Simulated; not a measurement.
# A correction line for wB97M-V/def2-TZVPP: atomisation energy

The atomisation energy (no zero-point term) in kJ/mol of 8 molecular compounds of Al: x at wB97M-V/def2-TZVPP, y at CCSD(T)/CBS estimate. Shapes, held fixed at every level: PBE0-D4/def2-TZVP. Flexible molecules stand in one conformer, not always the lowest. Programs: an electronic-structure code.

```
                                       molecule  x (kJ/mol)  y (kJ/mol)
                                   Al(NH2)(SH)2        2592        2579
                   C2H5Al (SMILES C=[CH][AlH2])        2791        2786
            C2H4AlNO (SMILES [CH3][AlH][N]=C=O)        3688        3662
   CH6AlClOSi (SMILES [CH3][Al]([Cl])[O][SiH3])        3950        3953
        C2H5AlCl2O (SMILES CC[O][Al]([Cl])[Cl])        4231        4226
           C2H5AlF2O (SMILES CC[O][Al]([F])[F])        4535        4551
                                 Si(AlF2)(CH3)3        6206           ?
C9H15Al (SMILES C=C[CH2][Al]([CH2]C=C)[CH2]C=C)       10313       10268
```

Task: Fit y = c + s·x to the known rows and predict y for Si(AlF2)(CH3)3.

Result: 
1. Means of the 7 rows: x = 4585.71, y = 4575.0.
2. Σ(Δx)² = 41336115, Σ(Δx·Δy) = 41135675, so the slope is 41135675/41336115 = 0.99515.
3. Intercept: 4575.0 − (0.99515) × 4585.71 = 11.5. The largest residual of the fit is 26.
4. Si(AlF2)(CH3)3: 11.5 + 0.99515 × 6206 = 6187 kJ/mol.

CCSD(T)/CBS estimate gives 6214 kJ/mol, so the prediction is off by -27 kJ/mol, about the largest residual. Uncorrected, wB97M-V/def2-TZVPP misses Si(AlF2)(CH3)3 by -8 kJ/mol, and the other rows by 16 on average. The line makes this one worse. C9H15Al lies far out in x and weighs most in the slope. Left out in turn, the other rows are missed by 28 kJ/mol on average, worse than no correction. The CBS estimate extrapolates MP2 from def2-TZVPP and def2-QZVPP and adds CCSD(T) − MP2 in the triple-zeta set, cores frozen.

Timing: 24 timed runs behind this (inputs of 8 to 25 atoms) took 4.5 s to 3.5 min of wall time each (median 13 s), on 2 to 4 threads of various AMD EPYC, Arm Neoverse and Intel Xeon processors (where recorded), plus one NVIDIA H100 GPU for 8 of the runs. For example: CCSD(T)/def2-QZVPP single point (8 atoms), 9.5 s on one NVIDIA H100 GPU, with 2 threads; CCSD(T)/def2-TZVPP single point (8 runs, 8 to 25 atoms), 6 s to 3.5 min each on 2 to 4 threads, plus one NVIDIA H100 GPU for 3 of the runs. This isn't a like-for-like benchmark. Some hosts and some GPUs were shared with other jobs. The program was a development build.
